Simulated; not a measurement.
Results of a calculation; reference values are marked as such.
The cerium ion Ce3+, configuration [Xe] 4f1. Code: a radial shooting solver on a logarithmic mesh with Libxc functionals. Model: non-relativistic Kohn-Sham, r2SCAN, spin-unpolarised, spherical densities, point nucleus; meta-GGA in the generalised Kohn-Sham scheme; relativity is left out, which matters for an element this heavy.

Unscreened Slater integrals over Kohn-Sham orbitals (hartree).

integral      value
F0(4f,4f)   0.92205
F2(4f,4f)   0.43546
F4(4f,4f)   0.27258
F6(4f,4f)   0.19591
F0(4f,5p)   0.61241
F2(4f,5p)   0.22242
G2(4f,5p)   0.11967
G4(4f,5p)  0.092527
F0(4f,5s)   0.65967
G3(4f,5s)   0.12666
F0(4f,4d)    1.0431
F2(4f,4d)   0.49726
F4(4f,4d)   0.31664
G1(4f,4d)   0.58757
G3(4f,4d)   0.36714
G5(4f,4d)   0.25913
F0(5p,5p)   0.51748
F2(5p,5p)   0.28196
F0(5p,5s)   0.54129
G1(5p,5s)   0.37340
F0(5p,4d)   0.64401
F2(5p,4d)   0.18346
G1(5p,4d)  0.050806
G3(5p,4d)  0.049908
F0(5s,5s)   0.56979
F0(5s,4d)   0.69909
G2(5s,4d)  0.067734
F0(4d,4d)    1.2147
F2(4d,4d)   0.62065
F4(4d,4d)   0.41564

Derived for the open shells (J is the average intra-shell exchange parameter used in DFT+U). 4f: F4/F2 = 0.626, F6/F2 = 0.450, J = (286 F2 + 195 F4 + 250 F6)/6435 = 0.03523 hartree.

Cost: the run behind this needed 0.11 s of wall time on one thread (processor not recorded).
